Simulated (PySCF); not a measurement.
The multiplicity was assumed; other spin states weren't computed. def2 core potentials replace the inner electrons of Ba.

Cartesian coordinates (Å):
```xyz
21

Ba     0.0003    -0.0003     0.0000
Si     1.7480     1.8342     1.8189
Si     1.8731     1.8820    -1.8809
Si     2.0649    -2.0635     2.0461
Si     2.0885    -2.0765    -2.0906
Si    -2.0886     2.0771     2.0903
Si    -2.0645     2.0625    -2.0463
Si    -1.8728    -1.8815     1.8809
Si    -1.7485    -1.8343    -1.8189
Si     1.2727     0.0083     3.3294
Si     1.1076    -0.0628    -2.9149
Si    -1.1077     0.0636     2.9148
Si    -1.2730    -0.0083    -3.3294
Si     3.0386     1.1646    -0.0040
Si    -2.8936     1.1624     0.0379
Si     2.8940    -1.1626    -0.0380
Si    -3.0387    -1.1646     0.0043
Si     0.0038     3.3750     1.2876
Si     0.0383    -2.9344     1.0580
Si    -0.0382     2.9338    -1.0576
Si    -0.0042    -3.3746    -1.2875
```
Charge 0, multiplicity 1.

Predict the total energy, charge on the central atom (Mulliken) and LUMO from PySCF with PBE0-D3(BJ)/def2-SVP // B3LYP-D3(BJ)/def2-SVP.


```
Property                                       Value
-------------------------------------  -------------
total energy                           -5811.3006 Ha
charge on the central atom (Mulliken)         0.81 e
LUMO                                        -4.47 eV
```
